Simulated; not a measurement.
All-electron atom: Tb I in [Xe] 4f9 6s2 (the NIST ground configuration). Calculated with a radial shooting solver on a logarithmic mesh with Libxc functionals: scalar-relativistic Kohn-Sham, LDA (Slater exchange, Perdew-Wang correlation), spin-unpolarised, spherical densities, finite nucleus; Fermi nuclear charge, rms radius 5.06 fm.

Normalised radial functions P(r) = r R(r), r in bohr:

r	5p	4f	6p
0.001462	0.0019	0.0000	0.0004
0.002029	0.0033	0.0000	0.0007
0.002794	0.0057	0.0000	0.0013
0.003848	0.0098	0.0000	0.0022
0.005299	0.0167	0.0000	0.0038
0.007356	0.0284	0.0000	0.0064
0.01013	0.0469	0.0000	0.0106
0.01395	0.0749	0.0001	0.0169
0.01921	0.1140	0.0004	0.0257
0.02646	0.1612	0.0011	0.0364
0.03673	0.2045	0.0036	0.0461
0.05058	0.2121	0.0104	0.0478
0.06965	0.1444	0.0285	0.0325
0.09592	-0.0206	0.0719	-0.0048
0.1332	-0.2305	0.1675	-0.0521
0.1834	-0.3047	0.3377	-0.0685
0.2525	-0.0906	0.5880	-0.0196
0.3478	0.3036	0.8624	0.0692
0.4789	0.4552	1.0430	0.1007
0.6648	0.0664	1.0329	0.0078
0.9156	-0.5595	0.8537	-0.1315
1.261	-0.9061	0.6037	-0.1794
1.736	-0.7890	0.3721	-0.0715
2.41	-0.4323	0.1994	0.1450
3.319	-0.1540	0.0968	0.3496
4.571	-0.0327	0.0415	0.4514
6.295	-0.0035	0.0147	0.4011
8.669	-0.0002	0.0038	0.2454
12.03	0.0000	0.0006	0.0967
16.57	0.0000	0.0001	0.0246

5p: eigenvalue -24.952 eV, 3 radial nodes at r = 0.0928, 0.273, 0.688 bohr, <r> = 1.58 bohr, 90 % of the charge inside 2.33 bohr. 4f: eigenvalue -3.242 eV, 0 radial nodes, <r> = 0.910 bohr, 90 % of the charge inside 1.60 bohr. 6p (empty): eigenvalue -1.221 eV, 4 radial nodes at r = 0.0928, 0.272, 0.677, 1.95 bohr, <r> = 5.86 bohr, 90 % of the charge inside 8.84 bohr.

Time and hardware: the calculation behind this took 0.14 s of wall time on one thread (processor not recorded).
